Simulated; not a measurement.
Gas-phase reaction R1 → P1, each structure at its B3LYP-D3(BJ)/def2-TZVP stationary point, reached from a drawn start; harmonic modes at that level show minima.
R1, F4H2OSi (SMILES F[Si](F)(F)F.O) (charge 0, multiplicity 1, Z-matrix in Å and degrees):
```
Si
F 1 1.5652
F 1 1.5718 2 112.40
F 1 1.5718 2 112.40 3 -127.42
F 1 1.5763 2 106.93 4 -116.29
O 4 2.7977 1 74.77 2 64.99
H 6 0.9633 4 76.90 1 177.58
H 6 0.9633 7 105.85 4 119.04
```
P1, F4H2OSi (SMILES F.O[Si](F)(F)F) (charge 0, multiplicity 1):
```csv
atom,x (Å),y (Å),z (Å)
Si,0.7619,0.7844,0.0236
F,1.7673,0.8385,1.2316
F,1.4585,0.1311,-1.2174
F,0.3470,2.2629,-0.3154
O,-0.5332,-0.1305,0.3702
H,-1.1089,0.0962,1.1072
F,-1.5520,-2.3767,-0.7669
H,-1.1407,-1.6060,-0.4331
```

P less R. No zero-point or thermal terms. One arrangement of each flexible species, with no search for the lowest. No counterpoise correction.

Correlated levels freeze the cores.

Codes used: unnamed code (Gaussian orbitals). Each number belongs to the level named beside it.

Total energies in hartree:

```csv
structure,PBE/def2-TZVPPD,PBE0/def2-TZVPPD,CCSD(T)/aug-cc-pV(T+d)Z
R1,-765.199817,-765.226905,-764.688295
P1,-765.191599,-765.218305,-764.677768
```

**Question.** Work out the reaction energy at each level in meV (1 hartree = 27211.38625 meV), and say how far PBE/def2-TZVPPD lies from CCSD(T)/aug-cc-pV(T+d)Z.

**Answer.** 
- PBE/def2-TZVPPD: (-765.191599) − (-765.199817) = 0.008218 hartree = 223.6 meV
- PBE0/def2-TZVPPD: (-765.218305) − (-765.226905) = 0.008600 hartree = 234.0 meV
- CCSD(T)/aug-cc-pV(T+d)Z: (-764.677768) − (-764.688295) = 0.010527 hartree = 286.5 meV
PBE/def2-TZVPPD less CCSD(T)/aug-cc-pV(T+d)Z: -62.9 meV. CCSD(T)/aug-cc-pV(T+d)Z is the level counted from, the highest shown, and no exact or measured value.

The program is a first-principles code.
